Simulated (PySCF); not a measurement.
Positional isomers: butadiene amino+boryl. All species are isolated molecules in the gas phase. One relaxed conformer stands for each flexible species; it need not be the lowest. Strings in code marks are SMILES.

The four lowest singlet excitations (Tamm–Dancoff). All values below come from B3LYP-D3(BJ)/def2-TZVP // PBE0-D4/def2-TZVP run with PySCF. B3LYP has the VWN-RPA correlation part, as in Gaussian. Excitations are Tamm–Dancoff values on a coarser integration grid. The basis has no diffuse functions, so Rydberg states are missing or too high.

```
state  energy (eV)  wavelength (nm)  oscillator strength
-----  -----------  ---------------  -------------------
S1            3.68              337                0.088
S2            5.14              241                0.000
S3            5.58              222                0.261
S4            5.68              218                0.002
```

### Question
Which member gives these states?
(A) `B/C(N)=C/C=C`
(B) `B/C=C/C=C\N`
(C) `B/C(N)=C\C=C`
(D) `B/C(C=C)=C\N`

### Answer
D, `B/C(C=C)=C\N`
